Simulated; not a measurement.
All-electron atom: Fm IV in [Xe] 4f14 5d10 5f11 6s1 6p6 6f1 (not the ground configuration). All-electron calculation, scalar-relativistic Kohn-Sham, OLYP, spin-polarised, spherical densities, finite nucleus; open shells are filled with parallel spins first (spin-orbit coupling, left out, can overturn this in heavy ions); Fermi nuclear charge, rms radius 5.89 fm (estimated from 0.836 A^(1/3) + 0.57 fm). Program: a radial shooting solver on a logarithmic mesh with Libxc functionals.

Radial electron density D(r) = 4 pi r^2 rho(r):

```
   r/bohr * D(r) (the largest magnitude, 200, reaches the edge; | marks zero)
 0.002994 |                            *
 0.003542 |                               *
 0.004156 |                                  *
 0.004877 |                                     *
 0.005769 |                                       *
  0.00677 |                                        *
 0.007945 |                                        *
 0.009399 |                                       *
  0.01103 |                                     *
  0.01294 |                                   *
  0.01531 |                                   *
  0.01797 |                                    *
  0.02108 |                                       *
  0.02494 |                                             *
  0.02927 |                                                  *
  0.03435 |                                                      *
  0.04063 |                                                      *
  0.04768 |                                                  *
  0.05596 |                                             *
  0.06619 |                                           *
  0.07768 |                                             *
  0.09115 |                                                   *
    0.107 |                                                     *
   0.1265 |                                                 *
   0.1485 |                                        *
   0.1743 |                                  *
   0.2061 |                                   *
   0.2419 |                                       *
   0.2839 |                                      *
   0.3358 |                             *
   0.3941 |                   *
   0.4625 |              *
   0.5471 |             *
    0.642 |             *
   0.7534 |           *
   0.8912 |        *
    1.046 |     *
    1.227 |    *
    1.452 |  *
    1.704 | *
    1.999 |*
    2.365 *
    2.775 *
    3.257 *
    3.822 *
    4.521 *
    5.306 *
    6.226 *
    7.365 *
    8.643 *
    10.14 *
       12 *
```

D(r) has 5 maxima, at r = 0.00716, 0.0375, 0.106, 0.256, 0.569 bohr, and minima at 0.0151, 0.0662, 0.184, 0.526 bohr, inside which lie 1.81, 10.74, 30.29, 63.62 electrons.

Time and hardware: the run behind this took 0.34 s on one thread (processor not recorded).
